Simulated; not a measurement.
BC5. Charge 0, multiplicity 2. Geometry relaxed at PBE-D4/def2-SVP.

Cartesian coordinates in Å:
```
B 0.241 -0.636 -0.798
C 0.331 1.049 -0.078
C -0.497 -1.535 0.134
C -0.565 -0.440 0.838
C 0.827 0.666 -1.222
C -0.338 0.896 1.126
```

The relaxation made no stability test and no search for a lower SCF solution. The structure comes from a short search, and lower isomers may exist.

**Question.** Estimate the harmonic wavenumbers at UKS PBE-D4/def2-SVP (unscaled). Is this a minimum?

**Answer.** 246, 403, 441, 452, 553, 687, 882, 1075, 1114, 1303, 1605, 1737 cm⁻¹. Yes, no mode is imaginary beyond noise. Zero-point energy 62.8 kJ/mol. Run time 15 s (4 threads of Intel Xeon Platinum 8488C on a shared host).
